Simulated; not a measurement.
A set of 12 reactions (group exchange), with CCSD(T)/CBS values in kJ/mol:

| reaction | ΔE |
| --- | --- |
| `OC(O)CF` + CH₄ → `CC(O)CF` + H₂O | -16.5 |
| `[SiH3][CH2][AlH][S][SiH3]` + `C=C` → `C=[CH][AlH][CH2][SiH3]` + `[SiH3]S` | 123.0 |
| `[CH3][Al]([C]#N)[C]#N` + CH₄ → `[CH3][Al]([CH3])[C]#N` + `C#N` | 67.2 |
| `[CH3][GeH2][B](O)O` + `C=CF` → `C=[C](F)[GeH2][CH3]` + `OBO` | -8.2 |
| `C=C[Si](N)(O)[SiH3]` + SiH₄ → `C=C[Si](O)([SiH3])[SiH3]` + NH₃ | 67.9 |
| `OB[Si](F)([SiH3])Cl` + `C=C(F)Cl` → `F[Si]([SiH3])(Cl)Cl` + `C=C(F)BO` | -220.3 |
| `C[O][Zr]([NH2])([OH])[F]` + CH₄ → `[CH3][Zr]([NH2])([OH])[F]` + CH₃OH | 184.7 |
| `C[O][Zn][OH]` + BH₃ → `[BH2][Zn][OH]` + CH₃OH | 30.6 |
| `C=C(I)BC` + `[OH][InH][Cl]` → `C=[C](I)[In]([OH])[Cl]` + `BC` | 45.8 |
| `C=[N][GeH2][NH2]` + `CC#CC=O` → `[NH2][GeH2][CH]=O` + `C=NC#CC` | 78.6 |
| `CC[Si](N)(N)F` + `OC(O)F` → `N[SiH](N)F` + `CCOC(O)F` | 72.7 |
| `FCBCF` + `FCC(F)F` → `FBCF` + `FCC(F)CF` | -164.7 |

Program: an electronic-structure code. Geometries: PBE0-D4/def2-TZVP. ΔE: electronic, gas phase. CCSD(T)/CBS is the MP2 limit (def2-TZVPP, def2-QZVPP) plus CCSD(T) − MP2 in def2-TZVPP, frozen cores. This one scheme is used for every species. Functionals use def2-TZVPP. B3LYP here is the variant with VWN-RPA as its local correlation; programs differ in this. def2 core potentials past Kr. For Ge, I, In, Zr outer-core shells are correlated without core-valence functions, which leaves a few kJ/mol of doubt a bond. Scalar relativity is left out up to krypton. Each species was taken in one conformer, which may not be the lowest.

Task: Give the mean, mean absolute and largest difference (level minus CCSD(T)/CBS, kJ/mol) for: r2SCAN-D4, PBE0-D4, B3LYP-D4, ωB97X-V, ωB97M-V, r2SCAN, B3LYP, SCS-MP2/def2-TZVPP, CCSD(T)/def2-TZVPP, HF/def2-QZVPP, SCS-MP2/def2-QZVPP, HF/CBS(def2), MP2/CBS(def2), CCSD/CBS(def2). (Best estimate.)

Result: The calculation gave: 
| level | mean | mean absolute | largest |
| --- | --- | --- | --- |
| r2SCAN-D4 | 1.9 | 5.9 | 12.8 |
| PBE0-D4 | 0.4 | 8.1 | -14.0 |
| B3LYP-D4 | 1.6 | 5.5 | 11.6 |
| ωB97X-V | 1.9 | 5.0 | 11.5 |
| ωB97M-V | 1.1 | 4.5 | 10.0 |
| r2SCAN | 1.8 | 6.2 | 13.5 |
| B3LYP | 1.3 | 7.7 | 14.9 |
| SCS-MP2/def2-TZVPP | 1.9 | 5.4 | 9.6 |
| CCSD(T)/def2-TZVPP | 0.8 | 2.1 | 5.8 |
| HF/def2-QZVPP | 4.1 | 11.0 | 22.2 |
| SCS-MP2/def2-QZVPP | 1.4 | 4.7 | 9.5 |
| HF/CBS(def2) | 4.1 | 11.0 | 22.3 |
| MP2/CBS(def2) | 0.5 | 4.9 | -7.6 |
| CCSD/CBS(def2) | 0.1 | 0.8 | 3.1 |

The largest T1 diagnostic in the set is 0.017, for `C[O][Zn][OH]` (customary mark 0.02).

CCSD(T)/CBS is a level of theory with its own doubt, and the functionals carry their triple-zeta basis error, so these figures describe this set and don't rank the functionals.

Wall-clock times of runs on species here (3 to 16 atoms): PBE0-D4/def2-TZVPP single point (45 runs), 0.2 to 7.5 s each on 2 to 4 threads, plus one NVIDIA H100 GPU for 6 of the runs; B97M-V/def2-TZVPP single point (33 runs), 0.55 to 19 s each on 2 to 4 threads, plus one NVIDIA H100 GPU for 2 of the runs; MP2/def2-QZVPP single point (33 runs), 2.7 to 59 s each on 2 to 4 threads, plus one NVIDIA H100 GPU for 6 of the runs; PBE0-D4/def2-TZVP vibrational analysis (33 runs), 0.8 s to 6.1 min each on 2 to 4 threads, plus one NVIDIA H100 GPU for 2 of the runs. They ran on various AMD EPYC, Arm Neoverse and Intel Xeon processors (where recorded). Some hosts and some GPUs were shared with other jobs. The program was a development build.
